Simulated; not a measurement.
Trend from Tl to U: ionisation energy by Delta-SCF between NIST ground configurations, and size. All-electron calculation, scalar-relativistic Kohn-Sham, r2SCAN, spin-polarised, spherical densities, finite nucleus; open shells are filled with parallel spins first (spin-orbit coupling, left out, can overturn this in heavy ions); meta-GGA in the generalised Kohn-Sham scheme; Fermi nuclear charge, rms radius of each element as measured or else 0.836 A^(1/3) + 0.57 fm. Program: a radial shooting solver on a logarithmic mesh with Libxc functionals.

| species | configuration | configuration of the ion | IE (eV) | NIST (eV) | kind | -e(HOMO) (eV) | outermost | <r> outermost (bohr) | r at 0.001 e/bohr^3 (bohr) |
|---|---|---|---|---|---|---|---|---|---|
| Tl | [Hg] 6p1 | [Hg] | 5.206 | 6.108 | exp. | 2.672 (6p) | 6p | 3.72 | 4.59 |
| Pb | [Hg] 6p2 | [Hg] 6p1 | 7.183 | 7.417 | exp. | 4.184 (6p) | 6p | 3.28 | 4.73 |
| Bi | [Hg] 6p3 | [Hg] 6p2 | 8.881 | 7.286 | exp. | 5.539 (6p) | 6p | 2.98 | 4.73 |
| Po | [Hg] 6p4 | [Hg] 6p3 | 7.886 | 8.418 | exp. | 4.817 (6p) | 6p | 2.85 | 4.71 |
| At | [Hg] 6p5 | [Hg] 6p4 | 10.008 | 9.318 | exp. | 6.511 (6p) | 6p | 2.63 | 4.64 |
| Rn | [Rn] | [Hg] 6p5 | 11.867 | 10.749 | exp. | 8.047 (6p) | 6p | 2.47 | 4.55 |
| Fr | [Rn] 7s1 | [Rn] | 3.950 | 4.073 | exp. | 2.434 (7s) | 7s | 5.49 | 4.92 |
| Ra | [Rn] 7s2 | [Rn] 7s1 | 5.001 | 5.278 | exp. | 3.325 (7s) | 7s | 4.82 | 5.55 |
| Ac | [Rn] 6d1 7s2 | [Rn] 7s2 | 5.144 | 5.380 | exp. | 2.433 (6d) | 7s | 4.50 | 5.58 |
| Th | [Rn] 6d2 7s2 | [Rn] 6d1 7s2 | 6.595 | 6.307 | exp. | 3.568 (6d) | 7s | 4.30 | 5.48 |
| Pa | [Rn] 5f2 6d1 7s2 | [Rn] 5f2 7s2 | 5.646 | 5.9 | semi-emp. | 2.703 (5f) | 7s | 4.36 | 5.45 |
| U | [Rn] 5f3 6d1 7s2 | [Rn] 5f3 7s2 | 5.729 | 6.194 | exp. | 2.744 (6d) | 7s | 4.31 | 5.40 |

Reference values: NIST Atomic Spectra Database (exp. = measured, semi-emp. = semi-empirical, theory = theoretical value adopted there). Open shells are spherical and high-spin; term and fine-structure splittings are not resolved. Spin-orbit splitting is averaged out at the scalar-relativistic level.

Time and hardware: 24 timed runs behind this took 0.18 to 0.24 s of wall time each (median 0.2 s), on one thread (processor not recorded).
